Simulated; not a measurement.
**Ligand exchange: C5H9Br + BH2(OH) → C5H10O + BH2Br**

Species: C5H9Br (bromocyclopentane) `BrC1CCCC1`, singlet; BH2(OH), singlet; C5H10O (cyclopentanol) `OC1CCCC1`, singlet; BH2Br `BBr`, singlet. The partners trade Br for OH: C–Br and B–OH bonds give way to C–OH and B–Br.

Shapes, held fixed at every level: PBE0-D4/def2-TZVP. Flexible molecules stand in one conformer, not always the lowest. Programs: an electronic-structure code. The zero-point and thermal change to 298 K, harmonic and unscaled (PBE0-D4/def2-TZVP), is -2.7 kJ/mol.

Task: Estimate ΔH(298 K) of this reaction.

Result: The highest level, CCSD(T)/def2-TZVPP, gives ΔH(298 K) = +88.3 kJ/mol; the levels span +84.2 to +94.4. The column of differences is taken from that level and isn't an error. No measured value is set beside it here. Relativity is left out for Br. Outer-core shells of Br are correlated, in sets that cover them unevenly.

```
             level                    kind  ΔH(298 K) (kJ/mol)  less CCSD(T)/def2-TZVPP
PBE0-D4/def2-TZVPP           global hybrid               +84.3                     -4.0
wB97M-V/def2-TZVPP  range-separated hybrid               +87.5                     -0.8
wB97X-V/def2-TZVPP  range-separated hybrid               +84.2                     -4.1
      MP2/def2-SVP     perturbation theory               +94.4                     +6.1
  CCSD(T)/def2-SVP   coupled cluster or CI               +87.0                     -1.3
   CCSD/def2-TZVPP   coupled cluster or CI               +87.3                     -1.0
CCSD(T)/def2-TZVPP   coupled cluster or CI               +88.3                      0.0
```

Timing: 24 timed runs behind this (inputs of 4 to 16 atoms) took 0.3 s to 1.7 min of wall time each (median 5 s), on 2 threads of AMD EPYC 7R13 (where recorded), plus one NVIDIA H100 GPU for 12 of the runs. Some hosts and some GPUs were shared with other jobs. The program was a development build.
